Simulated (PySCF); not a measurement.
Geometry:
```json
{"atom": "Ru1", "x (Å)": "0.002", "y (Å)": "-0.004", "z (Å)": "0.002"}
{"atom": "C2", "x (Å)": "-0.019", "y (Å)": "-0.023", "z (Å)": "2.057"}
{"atom": "N3", "x (Å)": "-0.033", "y (Å)": "-0.034", "z (Å)": "3.219"}
{"atom": "C4", "x (Å)": "0.022", "y (Å)": "0.013", "z (Å)": "-2.052"}
{"atom": "N5", "x (Å)": "0.031", "y (Å)": "0.024", "z (Å)": "-3.215"}
{"atom": "C6", "x (Å)": "1.962", "y (Å)": "-0.001", "z (Å)": "0.021"}
{"atom": "O7", "x (Å)": "3.091", "y (Å)": "0.002", "z (Å)": "0.031"}
{"atom": "C8", "x (Å)": "-1.957", "y (Å)": "-0.005", "z (Å)": "-0.020"}
{"atom": "O9", "x (Å)": "-3.086", "y (Å)": "-0.006", "z (Å)": "-0.035"}
{"atom": "C10", "x (Å)": "0.001", "y (Å)": "1.956", "z (Å)": "0.019"}
{"atom": "O11", "x (Å)": "0.000", "y (Å)": "3.085", "z (Å)": "0.028"}
{"atom": "C12", "x (Å)": "0.006", "y (Å)": "-1.964", "z (Å)": "-0.013"}
{"atom": "O13", "x (Å)": "0.011", "y (Å)": "-3.093", "z (Å)": "-0.021"}
```

Calculated, not measured (PySCF 2.14): coordinates at the PBE0-D3(BJ)/def2-SVP level, NMR shieldings at PBE0/pcSseg-1 (def2-TZVP on Ru)/GIAO. scalar relativity only through the core potential, fast rotation and ring inversion assumed for equivalent nuclei, one conformer, no solvent.

Scale: ¹³C (184.41 ppm) vs TMS; NH3 for ¹⁵N (265.67 ppm); H2O for ¹⁷O (334.56 ppm) (reference shieldings calculated alike).

```json
{"atoms": "C6/C8/C10/C12", "nucleus": "¹³C", "count": "4", "δ (ppm)": "206.4"}
{"atoms": "O7/O9/O11/O13", "nucleus": "¹⁷O", "count": "4", "δ (ppm)": "?"}
{"atoms": "C2/C4", "nucleus": "¹³C", "count": "2", "δ (ppm)": "?"}
{"atoms": "N3/N5", "nucleus": "¹⁵N", "count": "2", "δ (ppm)": "386.5"}
```

Complete the table.

## Answers


- C2/C4: 116.0 ppm, carbon bonded to N, Ru
- O7/O9/O11/O13: 426.0 ppm, oxygen bonded to C

Ru is described by an effective core potential, so it has no shielding of its own here; spin–orbit effects on the atoms bonded to it, which can be large, are absent, and the values of these neighbours are rough. Shifts are as computed, not scaled to solution data. Of 1309 compounds with measured shifts, 239 miss one by over three times the rms of a fit or turn the order of signals round; such compounds aren't used in these exercises. Unscaled 17O shifts of doubly bonded oxygen tend to come out too high, by tens of ppm or more. Experimental scales use liquid or dissolved standards, which lie at an offset from isolated NH3 (liquid NH3: subtract about 20 ppm) and H2O (liquid H2O: subtract about 36 ppm). Unscaled 15N shifts of sp2 nitrogen come out 20 to 40 ppm too high even then.

Time and hardware: the PBE0/pcSseg-1 Ru:def2-TZVP NMR shielding run behind this (13 atoms in its input) took 81 s (wall time) on one thread of Arm Neoverse V2, with a peak memory of 1.3 GiB. The host was shared, so the time is rough.
